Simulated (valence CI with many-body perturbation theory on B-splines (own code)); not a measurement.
The numbers below are computed, except where a source is named.
# Energy levels of Ts⁴⁴⁺

Level of theory: valence CI with perturbative core correlation (CI+MBPT): five valence electrons over a frozen Dirac-Fock core [Xe] 4f14, a basis of 7 s, 7 p, 8 d, 6 f, 4 g, 1 h functions for each j, with the one-electron correlation potential Σ1, the two-electron term Σ2, the three-electron term Σ3, Breit, model QED; selected CI, second order for the rest, scaled by the run's own slope (own B-spline code, finite nucleus).

No measured spectrum was set against this ion. As an estimate, large intervals hold to a few tenths of a per cent, small ones and those within an open d or f shell to about a per cent. Among the levels kept, up to 270 cm⁻¹ of a level comes from second order outside the variational space, and about a tenth of that is noise between levels of different J, which matters for small intervals. The list stops below the first excitations out of the core. Only levels of the ground parity were solved; by the run's estimate the other parity begins above the list, which can be wrong where configurations are misplaced. The start configuration was taken from a lighter ion of the sequence.

Levels 1 to 27 of 27, with energies above the lowest level, (5d3/2^4 5d5/2) J=5/2. "Leading %" is the weight of the configuration and term that name the level; weights of strongly mixed levels are sums over their largest components and can fall short, so below about 35 % the name and the second component can differ from the true leading terms, or belong to a minority configuration. In the jj column 3d3/2^4 stands for four electrons in 3d with j = 3/2.

```
No.  Configuration  Term     J  E (eV)  Leading %  Second component      g               Leading jj
  1            5d⁵    ²D   5/2    0.00         28       22 % 5d⁵ ⁴P  1.230     5d3/2^4 5d5/2 (99 %)
  2            5d⁵    ⁶S   5/2   47.01         29       24 % 5d⁵ ⁴P  1.324   5d3/2^3 5d5/2^2 (99 %)
  3            5d⁵    ⁴G   7/2   50.96         29       25 % 5d⁵ ²F  1.177  5d3/2^3 5d5/2^2 (100 %)
  4            5d⁵    ⁴D   3/2   51.54         37       25 % 5d⁵ ⁴P  1.116   5d3/2^3 5d5/2^2 (99 %)
  5            5d⁵    ²H  11/2   51.98         47       28 % 5d⁵ ⁴G  1.094  5d3/2^3 5d5/2^2 (100 %)
  6            5d⁵    ²G   9/2   53.59         37       23 % 5d⁵ ⁴F  1.132   5d3/2^3 5d5/2^2 (99 %)
  7            5d⁵    ²D   5/2   54.85         41       22 % 5d⁵ ²F  1.122   5d3/2^3 5d5/2^2 (99 %)
  8            5d⁵    ²F   7/2   56.23         40       38 % 5d⁵ ²G  1.056   5d3/2^3 5d5/2^2 (99 %)
  9            5d⁵    ²S   1/2   56.42         37       31 % 5d⁵ ⁴P  1.699   5d3/2^3 5d5/2^2 (98 %)
 10            5d⁵    ²D   3/2   62.70         67       16 % 5d⁵ ⁴F  0.814   5d3/2^3 5d5/2^2 (98 %)
 11            5d⁵    ⁶S   5/2   97.47         40       25 % 5d⁵ ⁴G  1.352   5d3/2^2 5d5/2^3 (98 %)
 12            5d⁵    ⁴D   7/2  100.75         52       43 % 5d⁵ ⁴G  1.213  5d3/2^2 5d5/2^3 (100 %)
 13            5d⁵    ⁴G  11/2  101.41         51       48 % 5d⁵ ²I  1.099  5d3/2^2 5d5/2^3 (100 %)
 14            5d⁵    ⁴G   9/2  101.83         66       34 % 5d⁵ ²G  1.147   5d3/2^2 5d5/2^3 (99 %)
 15            5d⁵    ⁴D   1/2  103.05         79       19 % 5d⁵ ²S  0.411   5d3/2^2 5d5/2^3 (99 %)
 16            5d⁵    ²I  13/2  103.63        100                    1.072  5d3/2^2 5d5/2^3 (100 %)
 17            5d⁵    ⁴P   3/2  103.90         54       36 % 5d⁵ ⁴F  1.160   5d3/2^2 5d5/2^3 (99 %)
 18            5d⁵    ²F   5/2  104.14         42       33 % 5d⁵ ⁴D  1.020   5d3/2^2 5d5/2^3 (99 %)
 19            5d⁵    ²H   9/2  106.40         52       48 % 5d⁵ ⁴F  1.108  5d3/2^2 5d5/2^3 (100 %)
 20            5d⁵    ²G   7/2  107.03         61       36 % 5d⁵ ²F  0.988  5d3/2^2 5d5/2^3 (100 %)
 21            5d⁵    ⁴F   5/2  107.42         66       26 % 5d⁵ ²D  1.057   5d3/2^2 5d5/2^3 (99 %)
 22            5d⁵    ²D   3/2  107.43         81       18 % 5d⁵ ⁴D  0.872   5d3/2^2 5d5/2^3 (98 %)
 23            5d⁵    ⁴P   1/2  109.60         51       45 % 5d⁵ ²P  1.738   5d3/2^2 5d5/2^3 (97 %)
 24            5d⁵    ²G   7/2  110.05         49       30 % 5d⁵ ²F  1.031   5d3/2^2 5d5/2^3 (99 %)
 25            5d⁵    ²G   9/2  112.96         81       10 % 5d⁵ ²H  1.105   5d3/2^2 5d5/2^3 (99 %)
 26            5d⁵    ²P   3/2  117.42         74       23 % 5d⁵ ²D  1.182   5d3/2^2 5d5/2^3 (99 %)
 27            5d⁵    ²D   5/2  119.27         83        9 % 5d⁵ ²F  1.180   5d3/2^2 5d5/2^3 (98 %)
```

The ionisation energy to 5d⁴ ³P0 of the next ion comes out as 1714.1 eV. All 27 levels together are meant to be complete up to 145.28 eV.

Timing: the calculation behind this took 2.7 min (wall time) on one thread of Arm Neoverse V1. The host was shared, so the time is rough.
